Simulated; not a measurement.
## Molecular dynamics of CH₂BrO, charge -1

Input file:

```yaml
crystal:
  periodic: [false, false, false]
  atoms:
    - { symbol: Br, position_ang: [0.214523, 0.048709, -2.402114] }
    - { symbol: C, position_ang: [-0.061735, -0.015374, 0.588914] }
    - { symbol: O, position_ang: [-1.044651, -0.375772, 1.204386] }
    - { symbol: H, position_ang: [0.773198, -0.701627, 0.31598] }
    - { symbol: H, position_ang: [0.118665, 1.044063, 0.292935] }
total_charge: -1
basis:
  gaussian: { orbitals: def2-SVP }
hamiltonian:
  xc: b3lyp
  dispersion: d4
md:
  timestep: 0.5
  n_steps: 300
  ensemble: nvt_nose_hoover
  temperature: 700.0
  initial_velocities: maxwell_boltzmann
  seed: 389915
  nose_hoover: { tau: 50.0, chain_length: 5 }
  masses: [{ species: H, mass: 2.014 }]
scf:
  lower_state_search: "off"
```

Run as:

```bash
$ dft run input.yaml --threads 1 --pin off --max-ram 2048MiB --backend cpu --events-out ev --progress --plain --runs-dir out
```

It starts from a relaxed structure.

Output, in part (step lines, the closing report, with atoms numbered from 0):

```
md step     0: t =     0.00 fs  T =   700.0 K  F+E_penalty+E_count = -73154.27592759 eV  E_kin = 0.271446 eV  conserved = -73154.00448159 eV  (14 SCF iters)
md step     1: t =     0.50 fs  T =   681.2 K  F+E_penalty+E_count = -73154.26845768 eV  E_kin = 0.264154 eV  conserved = -73154.00430395 eV  (20 SCF iters)
md step     2: t =     1.00 fs  T =   628.8 K  F+E_penalty+E_count = -73154.24788552 eV  E_kin = 0.243848 eV  conserved = -73154.00403979 eV  (20 SCF iters)
md step     3: t =     1.50 fs  T =   552.6 K  F+E_penalty+E_count = -73154.21803093 eV  E_kin = 0.214296 eV  conserved = -73154.00374316 eV  (20 SCF iters)
md step     4: t =     2.00 fs  T =   463.9 K  F+E_penalty+E_count = -73154.18334260 eV  E_kin = 0.179910 eV  conserved = -73154.00345479 eV  (20 SCF iters)
md step     5: t =     2.50 fs  T =   374.1 K  F+E_penalty+E_count = -73154.14823971 eV  E_kin = 0.145081 eV  conserved = -73154.00320280 eV  (20 SCF iters)
md step     6: t =     3.00 fs  T =   293.2 K  F+E_penalty+E_count = -73154.11664324 eV  E_kin = 0.113713 eV  conserved = -73154.00300450 eV  (20 SCF iters)
md step     7: t =     3.50 fs  T =   229.3 K  F+E_penalty+E_count = -73154.09166958 eV  E_kin = 0.088908 eV  conserved = -73154.00287002 eV  (20 SCF iters)
[... lines left out ...]
Total energy: -73153.81433398 eV, -2688.3530913375 hartree
Atom 0 at     0.201019     0.043340    -2.389178 Å, force     0.046442     0.102027     0.149898 eV/Å
Atom 1 at    -0.012393     0.065658     0.635837 Å, force     1.800569    -4.042733    -0.044921 eV/Å
Atom 2 at    -1.046067    -0.404206     1.055933 Å, force    -0.465169     1.289809     0.086793 eV/Å
Atom 3 at     0.876057    -0.835463     0.515084 Å, force    -1.205186     2.768074    -0.084368 eV/Å
Atom 4 at     0.268558     1.133516     0.480072 Å, force    -0.176655    -0.117177    -0.107402 eV/Å
Dipole moment:     0.221188     0.178102     0.308961 e Å
```

The steps, from the saved trajectory:

```json
{"time (fs)": "0.0", "T (K)": "700", "potential energy less start (eV)": "0.000", "conserved less start (meV/atom)": "0.00"}
{"time (fs)": "5.0", "T (K)": "180", "potential energy less start (eV)": "0.203", "conserved less start (meV/atom)": "0.32"}
{"time (fs)": "10.0", "T (K)": "405", "potential energy less start (eV)": "0.117", "conserved less start (meV/atom)": "0.10"}
{"time (fs)": "15.0", "T (K)": "618", "potential energy less start (eV)": "0.037", "conserved less start (meV/atom)": "0.00"}
{"time (fs)": "20.0", "T (K)": "190", "potential energy less start (eV)": "0.210", "conserved less start (meV/atom)": "0.32"}
{"time (fs)": "25.0", "T (K)": "466", "potential energy less start (eV)": "0.108", "conserved less start (meV/atom)": "0.03"}
{"time (fs)": "30.0", "T (K)": "501", "potential energy less start (eV)": "0.100", "conserved less start (meV/atom)": "0.03"}
{"time (fs)": "35.0", "T (K)": "229", "potential energy less start (eV)": "0.219", "conserved less start (meV/atom)": "0.31"}
{"time (fs)": "40.0", "T (K)": "507", "potential energy less start (eV)": "0.121", "conserved less start (meV/atom)": "0.10"}
{"time (fs)": "45.0", "T (K)": "334", "potential energy less start (eV)": "0.199", "conserved less start (meV/atom)": "0.21"}
{"time (fs)": "50.0", "T (K)": "355", "potential energy less start (eV)": "0.214", "conserved less start (meV/atom)": "0.33"}
{"time (fs)": "55.0", "T (K)": "558", "potential energy less start (eV)": "0.152", "conserved less start (meV/atom)": "0.24"}
{"time (fs)": "60.0", "T (K)": "309", "potential energy less start (eV)": "0.275", "conserved less start (meV/atom)": "0.48"}
{"time (fs)": "65.0", "T (K)": "590", "potential energy less start (eV)": "0.195", "conserved less start (meV/atom)": "0.35"}
{"time (fs)": "70.0", "T (K)": "595", "potential energy less start (eV)": "0.221", "conserved less start (meV/atom)": "0.42"}
{"time (fs)": "75.0", "T (K)": "543", "potential energy less start (eV)": "0.275", "conserved less start (meV/atom)": "0.52"}
{"time (fs)": "80.0", "T (K)": "722", "potential energy less start (eV)": "0.232", "conserved less start (meV/atom)": "0.42"}
{"time (fs)": "85.0", "T (K)": "587", "potential energy less start (eV)": "0.307", "conserved less start (meV/atom)": "0.55"}
{"time (fs)": "90.0", "T (K)": "764", "potential energy less start (eV)": "0.259", "conserved less start (meV/atom)": "0.42"}
{"time (fs)": "95.0", "T (K)": "560", "potential energy less start (eV)": "0.351", "conserved less start (meV/atom)": "0.56"}
{"time (fs)": "100.0", "T (K)": "461", "potential energy less start (eV)": "0.400", "conserved less start (meV/atom)": "0.60"}
{"time (fs)": "105.0", "T (K)": "866", "potential energy less start (eV)": "0.250", "conserved less start (meV/atom)": "0.35"}
{"time (fs)": "110.0", "T (K)": "506", "potential energy less start (eV)": "0.399", "conserved less start (meV/atom)": "0.59"}
{"time (fs)": "115.0", "T (K)": "657", "potential energy less start (eV)": "0.345", "conserved less start (meV/atom)": "0.48"}
{"time (fs)": "120.0", "T (K)": "842", "potential energy less start (eV)": "0.278", "conserved less start (meV/atom)": "0.46"}
{"time (fs)": "125.0", "T (K)": "909", "potential energy less start (eV)": "0.258", "conserved less start (meV/atom)": "0.43"}
{"time (fs)": "130.0", "T (K)": "840", "potential energy less start (eV)": "0.286", "conserved less start (meV/atom)": "0.42"}
{"time (fs)": "135.0", "T (K)": "677", "potential energy less start (eV)": "0.351", "conserved less start (meV/atom)": "0.56"}
{"time (fs)": "140.0", "T (K)": "1306", "potential energy less start (eV)": "0.105", "conserved less start (meV/atom)": "0.10"}
{"time (fs)": "145.0", "T (K)": "926", "potential energy less start (eV)": "0.251", "conserved less start (meV/atom)": "0.23"}
{"time (fs)": "150.0", "T (K)": "381", "potential energy less start (eV)": "0.462", "conserved less start (meV/atom)": "0.65"}
```

The run went to its last step. The conserved energy stayed within 0.8 meV per atom of its start (net change 0.65 meV per atom), so the integration is sound. A run of 0.15 ps of so small a system gives no equilibrium averages. Limits of this set-up: an anion without diffuse functions, the dipole of an ion depends on the origin.

The same pairs are bonded in the first frame and the last. Pairs count as bonded within 1.25 times the sum of covalent radii (0.12 Å more for H–H).

Last frame:

```xyz
5
Properties=species:S:1:pos:R:3
Br 0.201 0.043 -2.389
C -0.012 0.066 0.636
O -1.046 -0.404 1.056
H 0.876 -0.836 0.515
H 0.269 1.133 0.480
```

The run took 6.7 min on 1 thread of Arm Neoverse V1, on a shared host, peak memory 0.29 GiB.
